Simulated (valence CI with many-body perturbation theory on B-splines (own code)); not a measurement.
The numbers below are computed, except where a source is named.
**Run record, No LXXXIX**

Method: relativistic CI+MBPT: four valence electrons over a frozen Dirac-Fock core [Ne], radial functions for each j: 6 s, 6 p, 5 d, 3 f, 1 g, with the one-electron correlation potential Σ1 (screened to all orders), the two-electron term Σ2, the three-electron term Σ3, Breit, model QED; selected single and double excitations, second order for the rest, scaled by the run's own slope (own B-spline code, finite nucleus).

Command, and the settings that its task file holds:

```sh
python run_cv.py task.json out
```

```
atom No  Z=102  mass_number=259  rms_radius_fm=5.8989
core [Ne]
valence 3s2 3p2
avg = 1
basis = S
breit = 1
cap = 10000
capref = 1200
cscale = 1
de = 0.0
dress = 0
eps = 2e-08
extrap = 1
h = 0.27
hh = 1
l2 = 3
lcore = 6
maxit = 3
n2 = 5
natural = 1
nlev = 21
nno = [3, 3, 3, 2, 1]
nroot = 26
nsp = [3, 3, 2, 1, 0]
pt2 = 1
qed = 1
rpa = 1
s1 = 1
s2 = 1
s3 = 1
screen = 1
tol = 2e-05
whole = 1
```

It took 19 s on 1 thread of Arm Neoverse N1 (shared host).

Log. The first blocks belong to the next ion, which gives the ionisation energy. Fields: 2J, parity (1 odd), roots, reference size, generating configurations, candidates as configurations/state functions, variational space P, stored matrix elements, Davidson steps; e2 is the range of second-order energies in hartree. The first line gives the box (bohr), its intervals, the orbitals and the steps of their self-consistent field. Window is the range of levels sought, series limit the energy at which the first omitted orbital would enter, core excitation an estimate of the first excitation out of the core, left out the lowest levels not solved, and shifts from estimates the range by which levels moved from their first estimate, all in cm⁻¹.

```
rmax 0.9 intervals 52 orbitals 36 references ['3s2 3p2', '3s2 3p 3d', '3s 3p3', '3s2 3d2', '3s 3p2 3d'] scf 2 t 1.0
2J=1 par=1 roots 2 ref 37 generators 2 cand 653/940 P 585/862 nnz 0 it 0
2J=1 par=1 roots 2 ref 37 generators 3 cand 339/483 P 657/969 nnz 0 it 0
   second order: generators 7 cand 493/742 e2 -0.00000 -0.00000
reference levels 488, estimated 120, window 31695113 1/cm; series limit 83569905, core excitation 126321962
2J=0 par=0 roots 3 ref 24 generators 6 cand 1215/1846 P 1961/3109 nnz 8.4e+05 it 3
2J=0 par=0 roots 3 ref 24 generators 8 cand 1219/1997 P 2073/3302 nnz 9.5e+05 it 3
   second order: generators 11 cand 1107/1804 e2 -0.00000 -0.00000
2J=2 par=0 roots 3 ref 41 generators 3 cand 1346/4992 P 1148/3549 nnz 1.4e+06 it 3
2J=2 par=0 roots 3 ref 41 generators 5 cand 1983/8093 P 1903/6607 nnz 4.9e+06 it 3
   second order: generators 9 cand 1734/7373 e2 -0.00001 -0.00001
2J=4 par=0 roots 5 ref 62 generators 7 cand 2542/11605 P 1220/3586 nnz 1.3e+06 it 3
2J=4 par=0 roots 5 ref 62 generators 12 cand 2923/16927 P 2471/9956 nnz 9.4e+06 it 3
   second order: generators 18 cand 1672/10557 e2 -0.00002 -0.00001
2J=4 par=1 roots 7 ref 66 generators 10 cand 3050/16395 P 1122/3590 nnz 1.4e+06 it 3
2J=4 par=1 roots 7 ref 66 generators 15 cand 2971/16810 P 2471/9961 nnz 9.1e+06 it 3
   second order: generators 19 cand 1622/10439 e2 -0.00002 -0.00000
2J=2 par=1 roots 6 ref 55 generators 9 cand 2768/11551 P 1302/3573 nnz 1.3e+06 it 3
2J=2 par=1 roots 6 ref 55 generators 16 cand 2654/11531 P 2438/7978 nnz 5.7e+06 it 3
   second order: generators 19 cand 2000/9814 e2 -0.00002 -0.00000
2J=6 par=1 roots 4 ref 57 generators 7 cand 2703/15866 P 1105/3575 nnz 1.4e+06 it 3
2J=6 par=1 roots 4 ref 57 generators 11 cand 2877/17255 P 2261/9222 nnz 8.2e+06 it 3
   second order: generators 16 cand 1721/11608 e2 -0.00002 -0.00001
2J=6 par=0 roots 2 ref 44 generators 4 cand 2483/14957 P 940/3552 nnz 1.5e+06 it 3
2J=6 par=0 roots 2 ref 44 generators 5 cand 2489/14778 P 1908/8590 nnz 7.9e+06 it 3
   second order: generators 10 cand 1777/10574 e2 -0.00002 -0.00001
2J=0 par=1 roots 3 ref 21 generators 6 cand 1500/2439 P 1920/3014 nnz 8.2e+05 it 3
2J=0 par=1 roots 3 ref 21 generators 7 cand 1438/2556 P 2000/3130 nnz 8.7e+05 it 3
   second order: generators 10 cand 1358/2440 e2 -0.00001 -0.00000
2J=8 par=0 roots 1 ref 34 generators 3 cand 2045/12255 P 1123/3543 nnz 1.4e+06 it 3
2J=8 par=0 roots 1 ref 34 generators 4 cand 1989/11931 P 1766/6780 nnz 4.8e+06 it 3
   second order: generators 7 cand 1638/9442 e2 -0.00002 -0.00002
2J=8 par=1 roots 1 ref 38 generators 3 cand 1950/10390 P 954/3545 nnz 1.6e+06 it 3
2J=8 par=1 roots 1 ref 38 generators 3 cand 1686/9378 P 1240/4817 nnz 3e+06 it 3
   second order: generators 6 cand 1866/10257 e2 -0.00002 -0.00002
left out: unestimated 46003022, estimated 33683642, shifts from estimates 0 to 109
operators 0.8
```

The Davidson iterations stopped at their limit. The settings are bad on purpose, so the numbers may not be properties of the ion.

The last digits are not significant, and no measured levels were compared; by estimate large intervals hold to a few tenths of a per cent, small ones and those within an open d or f shell to about a per cent.

```yaml
Valence_energy: -2263.916 hartree
Ionisation_energy: "14953 eV (NIST: 15000 ± 300 eV (theoretical))"
Reference_configurations_for_the_orbitals: 3s2 3p2, 3s2 3p 3d, 3s 3p3, 3s2 3d2, 3s 3p2 3d
Radial_orbitals: 36
Box_radius: 0.9471 bohr
Largest_variational_space: 9961
Lowest_levels: (3s^2 3p1/2^2) J=0 0.00, (3s^2 3p1/2 3p3/2) J=1 130.09, (3s^2 3p1/2 3p3/2) J=2 131.00, (3s 3p1/2^2 3p3/2) J=2 151.63, (3s 3p1/2^2 3p3/2) J=1 153.98, (3s^2 3p1/2 3d3/2) J=2 154.42, (3s^2 3p1/2 3d3/2) J=1 160.40, (3s 3p1/2^2 3d3/2) J=1 176.53, (3s 3p1/2^2 3d3/2) J=2 177.42, (3s^2 3p1/2 3d5/2) J=2 182.84, (3s^2 3p1/2 3d5/2) J=3 183.14, (3s 3p1/2^2 3d5/2) J=3 204.46, (3s 3p1/2^2 3d5/2) J=2 206.11, (3s^2 3p3/2^2) J=2 262.09 Ry
```

Levels are named by their leading jj configuration (3d3/2^4 stands for four electrons in 3d with j = 3/2), which in mixed levels can hold well under half, so a name can repeat and another be missing.
